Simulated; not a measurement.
`C[SiH2]C(=N)N` and `N=C(N)N` differ in one atom or group.

PBE0-D4/def2-TZVP geometries, multiplicity 1. Each molecule was computed in one conformer, which needn't be the lowest.

```csv
property,`C[SiH2]C(=N)N`
size of the dipole moment (PBE/def2-TZVPP) / D,2.57
HOMO–LUMO gap (B3LYP/def2-TZVPP) / eV,6.77
HOMO–LUMO gap (PBE0/def2-TZVPP) / eV,7.23
LUMO energy (PBE/def2-TZVPP) / eV,-0.81
HOMO energy (PBE/def2-TZVPP) / eV,-5.77
HOMO energy (ωB97M-V/def2-TZVPP) / eV,-9.35
```

**Question.** Give the same properties after the change, and the shifts. (An estimate is asked.)

**Answer.** The program gave:
```tsv
property	`N=C(N)N`	shift
size of the dipole moment (PBE/def2-TZVPP) / D	2.81	0.24
HOMO–LUMO gap (B3LYP/def2-TZVPP) / eV	6.91	0.14
HOMO–LUMO gap (PBE0/def2-TZVPP) / eV	7.51	0.28
LUMO energy (PBE/def2-TZVPP) / eV	-0.09	0.72
HOMO energy (PBE/def2-TZVPP) / eV	-5.44	0.33
HOMO energy (ωB97M-V/def2-TZVPP) / eV	-9.09	0.26
```

With PBE0 the HOMO rises by 0.28 eV and the LUMO rises by 0.57 eV, so the gap widens by about 0.29 eV. PBE moves the HOMO by 0.33 eV and ωB97M-V by 0.26 eV. Dipoles are sizes alone; their direction can turn.

B3LYP here is the variant with VWN-RPA as its local correlation; programs differ in this.

Positive LUMOs are unbound, so they and the gaps depend on the basis.

Wall-clock times of runs on species here (9 to 13 atoms): PBE0-D4/def2-TZVPP single point (2 runs), 2.5 to 3.1 s each on 2 to 4 threads; B97M-V/def2-TZVPP single point, 7.5 s on 2 threads; PBE0-D4/def2-TZVP relaxation (2 runs), 22 to 44 s each on 2 to 4 threads; PBE0-D4/def2-TZVP vibrational analysis, 93 s on 2 threads. The processor was Arm Neoverse V1. The hosts were shared, and the program was a development build.
